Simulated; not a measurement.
All values below come from PBE0-D3(BJ)/def2-TZVP run with an electronic-structure code. In this run the bonds changed from the drawn structure [AlH2][Si][SiH3]. No frequencies were computed at this level; a stability line speaks of the orbitals, not of the geometry.

Input:
```yaml
crystal:
  periodic: [false, false, false]
  atoms:
    - { symbol: Al, position_ang: [2.031113, 0.489886, -0.034554] }
    - { symbol: Si, position_ang: [0.239768, 0.315281, -1.657454] }
    - { symbol: Si, position_ang: [-1.568329, -0.372138, -0.335312] }
    - { symbol: H, position_ang: [3.02098, -0.604606, 0.544871] }
    - { symbol: H, position_ang: [2.54777, 1.740056, 0.791379] }
    - { symbol: H, position_ang: [-1.525781, -0.747857, 1.088766] }
    - { symbol: H, position_ang: [-2.558911, 0.715478, -0.392122] }
    - { symbol: H, position_ang: [-2.186612, -1.536102, -0.990758] }
basis:
  gaussian: { orbitals: def2-tzvp }
hamiltonian:
  xc: pbe0
  dispersion: d3bj
relax:
  max_steps: 150
```

Output:

```
Functional definition: PBE0
1035 factors; their error is unknown
mean field evaluation 1: about -22420.4479 eV, gradient 1.6e1 eV
mean field evaluation 2: about -22420.7959 eV, gradient 1.3e1 eV
mean field evaluation 4: about -22421.5787 eV, gradient 5.2e-1 eV
mean field evaluation 8: about -22421.6570 eV, gradient 1.2e-1 eV
mean field evaluation 16: about -22421.6570 eV, gradient 2.3e-5 eV
mean field -22421.65701069 eV, -823.9806971980 hartree, gradient 2.3e-5 eV, S^2 0.000000; 0 other end points of the search recorded, 0 dependent functions left out
reference -22421.65704821 eV, -823.9806985766 hartree; 23, 23 occupied and 118, 118 virtual orbitals, 1035 factors
relax step   1: F+E_penalty+E_count = -22421.82276857 eV  Δ(F+E_penalty+E_count) = +0.000e0 eV  max|allowed force component| = 8.291e-1 eV/Å  Δτ_max = 0.0000 Å  (26 SCF iters, accepted)
these checks for a lower state are left out or cut short: starts, cluster_reference, orbital_swaps, neighbouring_geometries, increment
1035 factors; their error is unknown
mean field -22421.88008522 eV, -823.9888950356 hartree, gradient 1.4e-5 eV, S^2 0.000000; 0 other end points of the search recorded, 0 dependent functions left out
reference -22421.88012273 eV, -823.9888964140 hartree; 23, 23 occupied and 118, 118 virtual orbitals, 1035 factors
relax step   2: F+E_penalty+E_count = -22422.04734704 eV  Δ(F+E_penalty+E_count) = -2.246e-1 eV  max|allowed force component| = 2.195e-1 eV/Å  Δτ_max = 0.1948 Å  (30 SCF iters, accepted)
these checks for a lower state are left out or cut short: starts, cluster_reference, orbital_swaps, neighbouring_geometries, increment
1035 factors; their error is unknown
mean field -22421.90469804 eV, -823.9897995400 hartree, gradient 1.2e-5 eV, S^2 0.000000; 0 other end points of the search recorded, 0 dependent functions left out
reference -22421.90473526 eV, -823.9898009080 hartree; 23, 23 occupied and 118, 118 virtual orbitals, 1035 factors
relax step   3: F+E_penalty+E_count = -22422.07431628 eV  Δ(F+E_penalty+E_count) = -2.697e-2 eV  max|allowed force component| = 1.058e-1 eV/Å  Δτ_max = 0.1029 Å  (29 SCF iters, accepted)
these checks for a lower state are left out or cut short: starts, cluster_reference, orbital_swaps, neighbouring_geometries, increment
1035 factors; their error is unknown
mean field evaluation 32: about -22421.8513 eV, gradient 6.3e-2 eV
mean field -22421.92859618 eV, -823.9906777805 hartree, gradient 1.4e-5 eV, S^2 0.000000; 0 other end points of the search recorded, 0 dependent functions left out
reference -22421.92863291 eV, -823.9906791303 hartree; 23, 23 occupied and 118, 118 virtual orbitals, 1035 factors
relax step   4: F+E_penalty+E_count = -22422.10141109 eV  Δ(F+E_penalty+E_count) = -2.709e-2 eV  max|allowed force component| = 1.444e-1 eV/Å  Δτ_max = 0.1689 Å  (30 SCF iters, accepted)
these checks for a lower state are left out or cut short: starts, cluster_reference, orbital_swaps, neighbouring_geometries, increment
1035 factors; their error is unknown
mean field -22421.95529751 eV, -823.9916590364 hartree, gradient 1.7e-5 eV, S^2 0.000000; 0 other end points of the search recorded, 0 dependent functions left out
reference -22421.95533384 eV, -823.9916603715 hartree; 23, 23 occupied and 118, 118 virtual orbitals, 1035 factors
relax step   5: F+E_penalty+E_count = -22422.13173815 eV  Δ(F+E_penalty+E_count) = -3.033e-2 eV  max|allowed force component| = 1.857e-1 eV/Å  Δτ_max = 0.1950 Å  (29 SCF iters, accepted)
these checks for a lower state are left out or cut short: starts, cluster_reference, orbital_swaps, neighbouring_geometries, increment
1035 factors; their error is unknown
mean field -22421.97566302 eV, -823.9924074552 hartree, gradient 1.7e-5 eV, S^2 0.000000; 0 other end points of the search recorded, 0 dependent functions left out
reference -22421.97569928 eV, -823.9924087875 hartree; 23, 23 occupied and 118, 118 virtual orbitals, 1035 factors
relax step   6: F+E_penalty+E_count = -22422.15408456 eV  Δ(F+E_penalty+E_count) = -2.235e-2 eV  max|allowed force component| = 1.786e-1 eV/Å  Δτ_max = 0.1963 Å  (29 SCF iters, accepted)
these checks for a lower state are left out or cut short: starts, cluster_reference, orbital_swaps, neighbouring_geometries, increment
1035 factors; their error is unknown
mean field -22422.00189461 eV, -823.9933714481 hartree, gradient 2.6e-5 eV, S^2 0.000000; 0 other end points of the search recorded, 0 dependent functions left out
reference -22422.00193084 eV, -823.9933727796 hartree; 23, 23 occupied and 118, 118 virtual orbitals, 1035 factors
relax step   7: F+E_penalty+E_count = -22422.18441762 eV  Δ(F+E_penalty+E_count) = -3.033e-2 eV  max|allowed force component| = 1.889e-1 eV/Å  Δτ_max = 0.1987 Å  (30 SCF iters, accepted)
these checks for a lower state are left out or cut short: starts, cluster_reference, orbital_swaps, neighbouring_geometries, increment
1035 factors; their error is unknown
mean field evaluation 64: about -22422.0314 eV, gradient 2.3e-5 eV
mean field -22422.03135517 eV, -823.9944541036 hartree, gradient 2.3e-5 eV, S^2 0.000000; 0 other end points of the search recorded, 0 dependent functions left out
reference -22422.03139128 eV, -823.9944554309 hartree; 23, 23 occupied and 118, 118 virtual orbitals, 1035 factors
relax step   8: F+E_penalty+E_count = -22422.21686956 eV  Δ(F+E_penalty+E_count) = -3.245e-2 eV  max|allowed force component| = 2.229e-1 eV/Å  Δτ_max = 0.1947 Å  (29 SCF iters, accepted)
these checks for a lower state are left out or cut short: starts, cluster_reference, orbital_swaps, neighbouring_geometries, increment
1035 factors; their error is unknown
mean field -22422.05205604 eV, -823.9952148469 hartree, gradient 2.5e-5 eV, S^2 0.000000; 0 other end points of the search recorded, 0 dependent functions left out
reference -22422.05209182 eV, -823.9952161615 hartree; 23, 23 occupied and 118, 118 virtual orbitals, 1035 factors
relax step   9: F+E_penalty+E_count = -22422.23973140 eV  Δ(F+E_penalty+E_count) = -2.286e-2 eV  max|allowed force component| = 1.710e-1 eV/Å  Δτ_max = 0.1919 Å  (29 SCF iters, accepted)
these checks for a lower state are left out or cut short: starts, cluster_reference, orbital_swaps, neighbouring_geometries, increment
1035 factors; their error is unknown
mean field -22422.03578182 eV, -823.9946167800 hartree, gradient 1.6e-5 eV, S^2 0.000000; 0 other end points of the search recorded, 0 dependent functions left out
reference -22422.03581774 eV, -823.9946181000 hartree; 23, 23 occupied and 118, 118 virtual orbitals, 1035 factors
relax step  10: F+E_penalty+E_count = -22422.22338434 eV  Δ(F+E_penalty+E_count) = +1.635e-2 eV  max|allowed force component| = 2.349e-1 eV/Å  Δτ_max = 0.1312 Å  (29 SCF iters, rejected (line search))
these checks for a lower state are left out or cut short: starts, cluster_reference, orbital_swaps, neighbouring_geometries, increment
1035 factors; their error is unknown
mean field -22422.05462557 eV, -823.9953092752 hartree, gradient 8.7e-5 eV, S^2 0.000000; 0 other end points of the search recorded, 0 dependent functions left out
reference -22422.05466127 eV, -823.9953105872 hartree; 23, 23 occupied and 118, 118 virtual orbitals, 1035 factors
relax step  11: F+E_penalty+E_count = -22422.24309192 eV  Δ(F+E_penalty+E_count) = -3.361e-3 eV  max|allowed force component| = 2.145e-1 eV/Å  Δτ_max = 0.0638 Å  (26 SCF iters, accepted)
these checks for a lower state are left out or cut short: starts, cluster_reference, orbital_swaps, neighbouring_geometries, increment
1035 factors; their error is unknown
mean field -22422.05878285 eV, -823.9954620526 hartree, gradient 8.5e-5 eV, S^2 0.000000; 0 other end points of the search recorded, 0 dependent functions left out
reference -22422.05881860 eV, -823.9954633661 hartree; 23, 23 occupied and 118, 118 virtual orbitals, 1035 factors
relax step  12: F+E_penalty+E_count = -22422.24654615 eV  Δ(F+E_penalty+E_count) = -3.454e-3 eV  max|allowed force component| = 1.052e-1 eV/Å  Δτ_max = 0.0292 Å  (27 SCF iters, accepted)
these checks for a lower state are left out or cut short: starts, cluster_reference, orbital_swaps, neighbouring_geometries, increment
1035 factors; their error is unknown
mean field -22422.05974357 eV, -823.9954973582 hartree, gradient 8.5e-5 eV, S^2 0.000000; 0 other end points of the search recorded, 0 dependent functions left out
reference -22422.05977928 eV, -823.9954986704 hartree; 23, 23 occupied and 118, 118 virtual orbitals, 1035 factors
relax step  13: F+E_penalty+E_count = -22422.24772398 eV  Δ(F+E_penalty+E_count) = -1.178e-3 eV  max|allowed force component| = 1.986e-2 eV/Å  Δτ_max = 0.0119 Å  (27 SCF iters, accepted)
these checks for a lower state are left out or cut short: starts, cluster_reference, orbital_swaps, neighbouring_geometries, increment
1035 factors; their error is unknown
mean field evaluation 96: about -22421.9826 eV, gradient 5.5e-3 eV
mean field -22422.05973932 eV, -823.9954972020 hartree, gradient 8.3e-5 eV, S^2 0.000000; 0 other end points of the search recorded, 0 dependent functions left out
reference -22422.05977498 eV, -823.9954985127 hartree; 23, 23 occupied and 118, 118 virtual orbitals, 1035 factors
relax step  14: F+E_penalty+E_count = -22422.24775579 eV  Δ(F+E_penalty+E_count) = -3.180e-5 eV  max|allowed force component| = 1.769e-2 eV/Å  Δτ_max = 0.0285 Å  (28 SCF iters, accepted)
these checks for a lower state are left out or cut short: starts, cluster_reference, orbital_swaps, neighbouring_geometries, increment
1035 factors; their error is unknown
mean field -22422.06016748 eV, -823.9955129368 hartree, gradient 8.2e-5 eV, S^2 0.000000; 0 other end points of the search recorded, 0 dependent functions left out
reference -22422.06020315 eV, -823.9955142474 hartree; 23, 23 occupied and 118, 118 virtual orbitals, 1035 factors
relax step  15: F+E_penalty+E_count = -22422.24818390 eV  Δ(F+E_penalty+E_count) = -4.281e-4 eV  max|allowed force component| = 1.345e-2 eV/Å  Δτ_max = 0.0113 Å  (28 SCF iters, accepted)
these checks for a lower state are left out or cut short: starts, cluster_reference, orbital_swaps, neighbouring_geometries, increment
1035 factors; their error is unknown
mean field -22422.06028608 eV, -823.9955172952 hartree, gradient 8.2e-5 eV, S^2 0.000000; 0 other end points of the search recorded, 0 dependent functions left out
reference -22422.06032174 eV, -823.9955186056 hartree; 23, 23 occupied and 118, 118 virtual orbitals, 1035 factors
relax step  16: F+E_penalty+E_count = -22422.24832426 eV  Δ(F+E_penalty+E_count) = -1.404e-4 eV  max|allowed force component| = 2.261e-2 eV/Å  Δτ_max = 0.0198 Å  (27 SCF iters, accepted)
these checks for a lower state are left out or cut short: starts, cluster_reference, orbital_swaps, neighbouring_geometries, increment
1035 factors; their error is unknown
mean field -22422.06037703 eV, -823.9955206374 hartree, gradient 8.3e-5 eV, S^2 0.000000; 0 other end points of the search recorded, 0 dependent functions left out
reference -22422.06041266 eV, -823.9955219467 hartree; 23, 23 occupied and 118, 118 virtual orbitals, 1035 factors
relax step  17: F+E_penalty+E_count = -22422.24839238 eV  Δ(F+E_penalty+E_count) = -6.812e-5 eV  max|allowed force component| = 9.816e-3 eV/Å  Δτ_max = 0.0102 Å  (29 SCF iters, accepted)
1035 factors; their error is unknown
mean field evaluation 128: about -22422.0604 eV, gradient 1.7e-3 eV
mean field -22422.06037703 eV, -823.9955206374 hartree, gradient 8.3e-5 eV, S^2 0.000000; 1 other end points of the search recorded, 0 dependent functions left out
reference -22422.06041266 eV, -823.9955219467 hartree; 23, 23 occupied and 118, 118 virtual orbitals, 1035 factors
Total energy: -22422.24842801 eV, -824.0024313835 hartree
Atom 0 at     1.422006     0.349344     0.081420 Å, force    -0.009816    -0.000629     0.004533 eV/Å
Atom 1 at     0.392437     0.374564    -2.175007 Å, force     0.001301    -0.002399     0.008099 eV/Å
Atom 2 at    -1.132035    -0.245283    -0.459629 Å, force     0.000036     0.002266     0.001799 eV/Å
Atom 3 at     2.105742    -1.061332     0.370663 Å, force     0.003553    -0.002433    -0.003887 eV/Å
Atom 4 at     1.516986     1.600458     1.053291 Å, force     0.001321     0.001645    -0.003230 eV/Å
Atom 5 at    -0.399294    -0.268229     0.907832 Å, force     0.004931     0.001659    -0.003089 eV/Å
Atom 6 at    -2.135589     0.836434    -0.265113 Å, force    -0.001514    -0.000009    -0.001714 eV/Å
Atom 7 at    -1.770256    -1.585958    -0.498642 Å, force     0.000188    -0.000100    -0.002513 eV/Å
Dipole moment:    -0.155328    -0.001162    -0.082757 e Å
```

Cost: about 70 core-seconds (a rough figure).
